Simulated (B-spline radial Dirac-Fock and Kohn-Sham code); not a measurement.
# Pu: L2-M45M45 lines in intermediate coupling

System: neutral plutonium, configuration 1s2 2s2 2p6 3s2 3p6 3d10 4s2 4p6 4d10 4f14 5s2 5p6 5d10 5f5 6s2 6p6 6d1 7s2 (not the ground configuration).

The run's input, task.json:

```json
{"items": [{
  "Z": 94,
  "q": 0,
  "cfg": [[1, 0, 2], [2, 0, 2], [2, 1, 6], [3, 0, 2], [3, 1, 6], [3, 2, 10], [4, 0, 2], [4, 1, 6], [4, 2, 10], [4, 3, 14], [5, 0, 2], [5, 1, 6], [5, 2, 10], [5, 3, 5], [6, 0, 2], [6, 1, 6], [6, 2, 1], [7, 0, 2]],
  "A": 244,
  "rrms": 5.8948,
  "do": ["binding", "quiet", "double"]
}]}
```

Command: `python xray_run.py task.json out`

These are calculated numbers from a radial atomic solver; the model is ΔSCF Dirac-Fock with Breit, self-energy and vacuum polarisation, finite nucleus, configuration average. The two-hole levels come from diagonalising the Coulomb interaction among the jj configurations; intensities are independent-particle Coulomb rates. Kinetic energies are from the vacuum level. No correlation. Open outer shells are spectators and are not coupled to the holes.

| kinetic energy (eV) | J | leading jj holes (weight) | leading LS term (weight) | intensity (%) |
| --- | --- | --- | --- | --- |
| 14180.6 | 0 | M4M4 (1.00) | ³P0 (0.55) | 1.8 |
| 14211.9 | 2 | M4M4 (1.00) | ³F2 (0.64) | 17.6 |
| 14395.3 | 4 | M4M5 (1.00) | ¹G4 (0.83) | 67.5 |
| 14396.4 | 1 | M4M5 (1.00) | ³P1 (1.00) | 1.0 |
| 14402.3 | 2 | M4M5 (1.00) | ³P2 (0.51) | 1.3 |
| 14415.1 | 3 | M4M5 (1.00) | ³F3 (1.00) | 8.3 |
| 14569.7 | 0 | M5M5 (1.00) | ¹S0 (0.55) | 0.2 |
| 14596.3 | 2 | M5M5 (1.00) | ¹D2 (0.49) | 1.6 |
| 14607.4 | 4 | M5M5 (1.00) | ³F4 (0.83) | 0.6 |

The strongest line, by its leading LS label ¹G4, lies at 14395.3 eV. The mean weight of the leading component is 1.00 in jj and 0.71 in LS coupling, so jj labels describe these levels better.
